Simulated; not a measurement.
C₆H₁₈AlP⁺, that is Al(PH3)Et3 with one electron fewer. Total charge 1; doublet. Geometry r2SCAN-D4/def2-SVP, that of the neutral singlet; atoms count from 1.

```xyz
26

Al    0.315   -0.182   -0.361
P    -1.273    0.737    1.467
H    -2.347    1.592    1.099
H    -0.750    1.536    2.519
H    -2.019   -0.167    2.270
C     1.875   -0.563    0.814
C     1.637   -1.576    1.942
H     2.267    0.384    1.234
H     2.694   -0.931    0.164
H     2.540   -1.778    2.546
H     0.860   -1.231    2.651
H     1.289   -2.548    1.552
C     0.370    1.447   -1.503
C     0.915    2.718   -0.840
H    -0.636    1.643   -1.924
H     0.991    1.206   -2.390
H     0.956    3.585   -1.524
H     0.297    3.033    0.023
H     1.936    2.570   -0.450
C    -0.817   -1.709   -0.951
C    -2.199   -1.347   -1.510
H    -0.924   -2.438   -0.123
H    -0.246   -2.261   -1.726
H    -2.775   -2.225   -1.853
H    -2.830   -0.837   -0.757
H    -2.125   -0.657   -2.368
```

Estimate the Mulliken populations from the PBE0/def2-TZVP orbitals of the program.


| atom | charge (e) | spin (α − β) |
| --- | --- | --- |
| Al1 | 0.42 | 0.13 |
| P2 | -0.20 | 0.00 |
| H3 | 0.16 | 0.00 |
| H4 | 0.17 | 0.00 |
| H5 | 0.16 | 0.00 |
| C6 | -0.35 | 0.15 |
| C7 | -0.39 | 0.00 |
| H8 | 0.16 | 0.02 |
| H9 | 0.17 | 0.00 |
| H10 | 0.18 | 0.01 |
| H11 | 0.12 | 0.00 |
| H12 | 0.14 | 0.00 |
| C13 | -0.35 | 0.13 |
| C14 | -0.39 | 0.01 |
| H15 | 0.15 | 0.00 |
| H16 | 0.16 | 0.01 |
| H17 | 0.18 | 0.03 |
| H18 | 0.12 | 0.00 |
| H19 | 0.15 | 0.00 |
| C20 | -0.28 | 0.42 |
| C21 | -0.40 | 0.01 |
| H22 | 0.19 | 0.01 |
| H23 | 0.19 | 0.00 |
| H24 | 0.20 | 0.05 |
| H25 | 0.14 | 0.01 |
| H26 | 0.17 | 0.01 |
Mulliken values and Mayer orders depend strongly on the basis.

Where does the spin sit?

Summed by element: Al 0.13, P 0.00, H 0.15, C 0.72, of 1 unpaired in all. Largest on single atoms: C20 0.42, C6 0.15, C13 0.13.

And the Mayer bond orders between bonded heavy atoms (over 0.3)?

Al1–P2 0.49 (2.59 Å); Al1–C6 0.92 (1.99 Å); Al1–C13 0.92 (1.99 Å); Al1–C20 0.74 (1.99 Å); C6–C7 1.01 (1.53 Å); C13–C14 1.00 (1.53 Å); C20–C21 1.04 (1.53 Å).
